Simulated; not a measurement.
Sg5+, 101 electrons, occupied as [Rn] 5f14 6d1. Calculated with a radial shooting solver on a logarithmic mesh with Libxc functionals: scalar-relativistic Kohn-Sham, PBE, spin-polarised, spherical densities, finite nucleus; open shells are filled with parallel spins first (spin-orbit coupling, left out, can overturn this in heavy ions); Fermi nuclear charge, rms radius 5.97 fm (estimated from 0.836 A^(1/3) + 0.57 fm).

Normalised radial functions P(r) = r R(r), r in bohr:

r         5f down    6d up
0.002109   0.0000   0.0001
0.002836   0.0000   0.0003
0.003844   0.0000   0.0007
0.005168   0.0000   0.0014
0.006948   0.0001   0.0030
0.009416   0.0003   0.0064
0.01266    0.0009   0.0131
0.01702    0.0025   0.0258
0.02307    0.0068   0.0492
0.03101    0.0178   0.0861
0.0417     0.0436   0.1363
0.05651    0.1014   0.1874
0.07598    0.2080   0.2003
0.103      0.3789   0.1227
0.1384     0.5672  -0.0560
0.1861     0.6575  -0.2416
0.2522     0.4720  -0.2403
0.3391    -0.0483   0.0364
0.456     -0.7113   0.3610
0.618     -1.1500   0.3502
0.8308    -1.1282  -0.0766
1.117     -0.8020  -0.5958
1.514     -0.4195  -0.8585
2.035     -0.1620  -0.7397
2.758     -0.0401  -0.4079
3.709     -0.0058  -0.1374
4.986     -0.0004  -0.0237

5f down: eigenvalue -84.278 eV, 1 radial node at r = 0.332 bohr, <r> = 0.852 bohr, 90 % of the charge inside 1.31 bohr. 6d up: eigenvalue -52.438 eV, 3 radial nodes at r = 0.128, 0.329, 0.796 bohr, <r> = 1.81 bohr, 90 % of the charge inside 2.62 bohr.

The calculation behind this took 0.45 s of wall time on one thread (processor not recorded).
